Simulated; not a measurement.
Born–Oppenheimer molecular dynamics of C2H10AlBSSi (16 atoms, charge 0, multiplicity 1). It starts from a relaxed structure.

Computed with RKS B3LYP-D4/STO-3G.

| Quantity | Value |
| --- | --- |
| ensemble | NVT, Nosé–Hoover chain |
| time step | 0.25 fs |
| steps asked | 241 |
| set temperature | 500 K |
| thermostat | time constant 100 fs, chain length 5 |
| temperature schedule | 59 steps to 500 K, then 181 steps to 10 K |
| seed | 666214 |

Frames 0.25 fs apart, positions in Å, forces in eV/Å.

Velocities at 50 fs (Å/ps):

```
B -5.53 0.27 3.93
Al 2.32 1.14 -2.07
Si 0.14 0.05 0.26
C 5.48 -0.31 2.32
S 0.25 -2.56 1.27
C -4.46 1.65 -0.76
H 9.46 -28.32 6.17
H 2.88 17.25 -33.55
H 6.99 -6.14 8.75
H -17.52 -15.15 -7.35
H 3.39 -16.72 4.63
H 1.24 30.74 -9.65
H -29.11 16.32 -6.92
H -0.01 4.93 0.15
H -8.64 32.05 -26.30
H 4.42 -4.26 11.07
```

```xyz
16
Properties=species:S:1:pos:R:3:forces:R:3 time_fs=50 energy_less_start_eV=0.457 T=270
B -1.568 -1.252 0.960 0.13 -0.53 -0.32
Al 0.469 -1.393 1.233 -1.16 -1.75 1.56
Si 2.006 -0.223 0.062 0.72 0.88 -0.01
C 1.124 1.276 -0.743 0.57 -0.77 -0.35
S -0.171 0.679 -1.909 0.69 -0.06 -0.84
C -1.577 0.885 -0.853 -1.50 -1.13 1.50
H -2.386 -0.782 1.676 0.32 -0.05 -0.06
H -2.044 -1.965 0.113 0.30 0.61 0.50
H 0.853 -2.526 2.297 -0.15 1.25 -1.15
H 3.068 0.319 0.916 -0.18 -0.16 -0.30
H 2.655 -1.034 -0.952 0.01 0.19 -0.07
H 1.755 1.992 -1.293 0.24 -0.21 0.13
H 0.654 1.826 0.061 -0.43 0.60 0.42
H -2.438 0.313 -1.287 0.45 0.63 0.14
H -1.419 0.394 0.205 -0.07 0.73 -1.30
H -1.888 1.938 -0.689 0.06 -0.24 0.17
16
Properties=species:S:1:pos:R:3:forces:R:3 time_fs=50.25 energy_less_start_eV=0.444 T=277
B -1.569 -1.252 0.961 0.25 -0.66 -0.47
Al 0.470 -1.393 1.232 -1.19 -1.77 1.60
Si 2.006 -0.223 0.062 0.67 0.80 -0.10
C 1.125 1.276 -0.742 0.53 -0.50 -0.37
S -0.171 0.678 -1.908 0.69 -0.06 -0.85
C -1.578 0.885 -0.853 -1.44 -1.04 1.36
H -2.384 -0.790 1.677 0.21 0.02 0.01
H -2.043 -1.960 0.104 0.32 0.65 0.57
H 0.855 -2.528 2.299 -0.16 1.28 -1.18
H 3.063 0.315 0.914 -0.08 -0.11 -0.22
H 2.656 -1.038 -0.950 -0.02 0.23 -0.05
H 1.755 2.000 -1.295 0.13 -0.36 0.24
H 0.646 1.830 0.059 -0.32 0.49 0.31
H -2.437 0.314 -1.287 0.41 0.61 0.12
H -1.421 0.403 0.198 -0.03 0.61 -1.11
H -1.887 1.937 -0.686 0.03 -0.18 0.13
16
Properties=species:S:1:pos:R:3:forces:R:3 time_fs=50.5 energy_less_start_eV=0.434 T=283
B -1.570 -1.252 0.962 0.38 -0.77 -0.62
Al 0.470 -1.393 1.232 -1.22 -1.79 1.62
Si 2.006 -0.223 0.062 0.60 0.73 -0.20
C 1.126 1.276 -0.742 0.48 -0.24 -0.36
S -0.171 0.678 -1.908 0.70 -0.06 -0.85
C -1.579 0.886 -0.853 -1.38 -0.94 1.20
H -2.381 -0.797 1.679 0.09 0.09 0.09
H -2.042 -1.956 0.097 0.33 0.68 0.63
H 0.857 -2.528 2.300 -0.17 1.30 -1.20
H 3.059 0.311 0.912 0.03 -0.06 -0.14
H 2.656 -1.042 -0.949 -0.04 0.26 -0.02
H 1.756 2.007 -1.297 0.03 -0.51 0.35
H 0.639 1.835 0.058 -0.20 0.37 0.20
H -2.437 0.316 -1.287 0.36 0.58 0.09
H -1.424 0.411 0.191 0.00 0.47 -0.88
H -1.886 1.935 -0.683 0.01 -0.11 0.09
16
Properties=species:S:1:pos:R:3:forces:R:3 time_fs=50.75 energy_less_start_eV=0.430 T=285
B -1.572 -1.252 0.963 0.51 -0.88 -0.76
Al 0.471 -1.393 1.231 -1.25 -1.79 1.64
Si 2.006 -0.223 0.062 0.53 0.65 -0.29
C 1.128 1.276 -0.741 0.41 0.02 -0.35
S -0.171 0.677 -1.908 0.70 -0.06 -0.86
C -1.581 0.886 -0.853 -1.31 -0.81 1.01
H -2.379 -0.804 1.681 -0.02 0.15 0.17
H -2.041 -1.950 0.089 0.33 0.70 0.69
H 0.858 -2.528 2.300 -0.17 1.30 -1.21
H 3.054 0.307 0.910 0.14 0.00 -0.05
H 2.657 -1.046 -0.948 -0.06 0.29 0.00
H 1.756 2.014 -1.299 -0.06 -0.65 0.44
H 0.631 1.840 0.056 -0.07 0.24 0.08
H -2.436 0.318 -1.287 0.29 0.54 0.06
H -1.426 0.420 0.183 0.05 0.32 -0.62
H -1.885 1.934 -0.680 -0.02 -0.04 0.05
16
Properties=species:S:1:pos:R:3:forces:R:3 time_fs=51 energy_less_start_eV=0.430 T=285
B -1.573 -1.252 0.964 0.65 -0.97 -0.89
Al 0.471 -1.393 1.231 -1.28 -1.78 1.64
Si 2.006 -0.223 0.062 0.45 0.58 -0.38
C 1.129 1.276 -0.741 0.32 0.28 -0.33
S -0.171 0.677 -1.907 0.70 -0.06 -0.86
C -1.582 0.886 -0.853 -1.23 -0.66 0.80
H -2.376 -0.811 1.682 -0.13 0.22 0.25
H -2.039 -1.944 0.082 0.33 0.71 0.73
H 0.860 -2.526 2.300 -0.17 1.30 -1.21
H 3.050 0.304 0.908 0.25 0.05 0.03
H 2.658 -1.049 -0.947 -0.08 0.32 0.02
H 1.757 2.021 -1.301 -0.14 -0.78 0.52
H 0.623 1.845 0.055 0.06 0.11 -0.04
H -2.436 0.321 -1.287 0.21 0.50 0.03
H -1.428 0.429 0.174 0.09 0.16 -0.33
H -1.884 1.933 -0.677 -0.05 0.03 0.01
16
Properties=species:S:1:pos:R:3:forces:R:3 time_fs=51.25 energy_less_start_eV=0.436 T=282
B -1.574 -1.252 0.965 0.78 -1.05 -1.00
Al 0.472 -1.393 1.230 -1.31 -1.76 1.62
Si 2.007 -0.223 0.062 0.37 0.50 -0.47
C 1.131 1.276 -0.740 0.23 0.51 -0.29
S -0.171 0.676 -1.907 0.70 -0.06 -0.86
C -1.584 0.886 -0.853 -1.14 -0.49 0.56
H -2.374 -0.818 1.684 -0.24 0.28 0.33
H -2.038 -1.938 0.075 0.33 0.71 0.76
H 0.861 -2.525 2.299 -0.17 1.28 -1.20
H 3.046 0.300 0.906 0.36 0.11 0.12
H 2.659 -1.053 -0.946 -0.10 0.35 0.04
H 1.757 2.027 -1.303 -0.21 -0.90 0.60
H 0.616 1.850 0.054 0.20 -0.02 -0.16
H -2.435 0.323 -1.286 0.13 0.44 -0.01
H -1.430 0.438 0.165 0.14 -0.02 -0.01
H -1.883 1.931 -0.674 -0.07 0.10 -0.03
16
Properties=species:S:1:pos:R:3:forces:R:3 time_fs=51.5 energy_less_start_eV=0.447 T=276
B -1.576 -1.252 0.966 0.92 -1.12 -1.10
Al 0.472 -1.393 1.230 -1.34 -1.72 1.60
Si 2.007 -0.223 0.062 0.29 0.43 -0.56
C 1.132 1.276 -0.740 0.12 0.73 -0.26
S -0.170 0.675 -1.907 0.70 -0.06 -0.85
C -1.585 0.887 -0.853 -1.04 -0.31 0.30
H -2.371 -0.824 1.686 -0.34 0.34 0.40
H -2.036 -1.932 0.069 0.32 0.71 0.78
H 0.862 -2.522 2.297 -0.16 1.25 -1.18
H 3.042 0.296 0.904 0.47 0.16 0.21
H 2.659 -1.056 -0.945 -0.12 0.38 0.06
H 1.757 2.033 -1.304 -0.26 -0.99 0.66
H 0.608 1.855 0.052 0.33 -0.14 -0.27
H -2.434 0.326 -1.286 0.03 0.38 -0.05
H -1.432 0.448 0.157 0.20 -0.20 0.33
H -1.882 1.930 -0.671 -0.10 0.17 -0.07
16
Properties=species:S:1:pos:R:3:forces:R:3 time_fs=51.75 energy_less_start_eV=0.463 T=267
B -1.577 -1.252 0.966 1.05 -1.17 -1.18
Al 0.473 -1.393 1.230 -1.38 -1.68 1.57
Si 2.007 -0.223 0.062 0.20 0.36 -0.64
C 1.134 1.276 -0.739 0.00 0.93 -0.22
S -0.170 0.675 -1.907 0.69 -0.06 -0.85
C -1.587 0.887 -0.853 -0.94 -0.10 0.02
H -2.369 -0.831 1.688 -0.43 0.39 0.47
H -2.034 -1.925 0.063 0.30 0.69 0.79
H 0.863 -2.518 2.295 -0.15 1.20 -1.14
H 3.038 0.292 0.902 0.58 0.22 0.29
H 2.660 -1.059 -0.944 -0.13 0.40 0.07
H 1.757 2.038 -1.304 -0.30 -1.08 0.70
H 0.601 1.859 0.051 0.45 -0.26 -0.36
H -2.433 0.330 -1.286 -0.07 0.31 -0.09
H -1.434 0.457 0.148 0.25 -0.39 0.68
H -1.881 1.929 -0.668 -0.12 0.23 -0.11
16
Properties=species:S:1:pos:R:3:forces:R:3 time_fs=52 energy_less_start_eV=0.483 T=256
B -1.578 -1.252 0.967 1.17 -1.20 -1.24
Al 0.473 -1.393 1.230 -1.42 -1.62 1.52
Si 2.007 -0.223 0.062 0.12 0.29 -0.71
C 1.135 1.276 -0.739 -0.12 1.10 -0.18
S -0.170 0.674 -1.907 0.69 -0.06 -0.84
C -1.588 0.887 -0.853 -0.84 0.10 -0.27
H -2.367 -0.837 1.691 -0.50 0.43 0.52
H -2.032 -1.917 0.058 0.27 0.67 0.79
H 0.864 -2.514 2.291 -0.14 1.15 -1.09
H 3.035 0.288 0.900 0.68 0.27 0.37
H 2.660 -1.062 -0.942 -0.15 0.42 0.08
H 1.757 2.043 -1.305 -0.33 -1.14 0.73
H 0.594 1.864 0.049 0.57 -0.37 -0.45
H -2.432 0.333 -1.286 -0.17 0.24 -0.14
H -1.436 0.465 0.140 0.31 -0.59 1.05
H -1.880 1.928 -0.665 -0.14 0.29 -0.15
16
Properties=species:S:1:pos:R:3:forces:R:3 time_fs=52.25 energy_less_start_eV=0.505 T=244
B -1.579 -1.253 0.968 1.28 -1.21 -1.27
Al 0.473 -1.393 1.230 -1.45 -1.55 1.47
Si 2.007 -0.223 0.062 0.04 0.23 -0.77
C 1.137 1.276 -0.738 -0.25 1.25 -0.14
S -0.170 0.673 -1.906 0.68 -0.05 -0.83
C -1.590 0.887 -0.852 -0.74 0.32 -0.55
H -2.365 -0.843 1.694 -0.57 0.47 0.57
H -2.030 -1.910 0.053 0.24 0.63 0.77
H 0.865 -2.509 2.288 -0.12 1.08 -1.04
H 3.032 0.285 0.898 0.77 0.31 0.44
H 2.661 -1.064 -0.941 -0.16 0.44 0.09
H 1.757 2.047 -1.304 -0.35 -1.19 0.75
H 0.587 1.869 0.047 0.68 -0.46 -0.52
H -2.431 0.337 -1.286 -0.28 0.17 -0.18
H -1.437 0.474 0.132 0.37 -0.78 1.41
H -1.879 1.927 -0.663 -0.16 0.35 -0.19
16
Properties=species:S:1:pos:R:3:forces:R:3 time_fs=52.5 energy_less_start_eV=0.527 T=232
B -1.580 -1.253 0.968 1.37 -1.20 -1.28
Al 0.474 -1.393 1.229 -1.49 -1.47 1.40
Si 2.007 -0.223 0.062 -0.03 0.18 -0.82
C 1.138 1.276 -0.738 -0.37 1.36 -0.10
S -0.170 0.673 -1.906 0.67 -0.05 -0.82
C -1.591 0.887 -0.852 -0.63 0.53 -0.82
H -2.364 -0.848 1.697 -0.61 0.49 0.60
H -2.027 -1.901 0.049 0.21 0.59 0.74
H 0.866 -2.504 2.283 -0.09 1.00 -0.97
H 3.029 0.282 0.897 0.85 0.35 0.51
H 2.661 -1.067 -0.940 -0.16 0.46 0.09
H 1.756 2.050 -1.304 -0.35 -1.22 0.76
H 0.580 1.873 0.045 0.78 -0.55 -0.58
H -2.430 0.340 -1.286 -0.39 0.10 -0.22
H -1.439 0.482 0.126 0.42 -0.96 1.75
H -1.878 1.926 -0.660 -0.17 0.40 -0.23
16
Properties=species:S:1:pos:R:3:forces:R:3 time_fs=52.75 energy_less_start_eV=0.548 T=221
B -1.581 -1.254 0.969 1.46 -1.18 -1.26
Al 0.474 -1.393 1.229 -1.53 -1.38 1.32
Si 2.007 -0.222 0.062 -0.09 0.14 -0.86
C 1.140 1.276 -0.737 -0.50 1.44 -0.06
S -0.170 0.672 -1.906 0.67 -0.05 -0.81
C -1.593 0.887 -0.852 -0.52 0.73 -1.06
H -2.363 -0.854 1.701 -0.64 0.50 0.61
H -2.025 -1.893 0.045 0.17 0.54 0.70
H 0.867 -2.498 2.278 -0.07 0.91 -0.88
H 3.027 0.279 0.896 0.92 0.39 0.56
H 2.662 -1.069 -0.939 -0.17 0.47 0.09
H 1.756 2.052 -1.303 -0.33 -1.23 0.75
H 0.574 1.877 0.042 0.86 -0.63 -0.62
H -2.430 0.344 -1.286 -0.49 0.02 -0.26
H -1.440 0.489 0.120 0.46 -1.12 2.06
H -1.877 1.926 -0.657 -0.19 0.44 -0.27
```

Of the whole run (60 fs, mean temperature of the second half 236 K): The conserved energy stayed within 0.095 meV per atom of its start (net change 0.045 meV per atom), so the integration is sound. The schedule's set-point averaged 170 K over the second half and the system 236 K, so it lags behind the ramp. A run of 0.06 ps of so small a system gives no equilibrium averages. Limits of this set-up: minimal basis.

Time of the run: 15 min on 1 thread of Arm Neoverse V2 (shared host), peak memory 0.14 GiB.
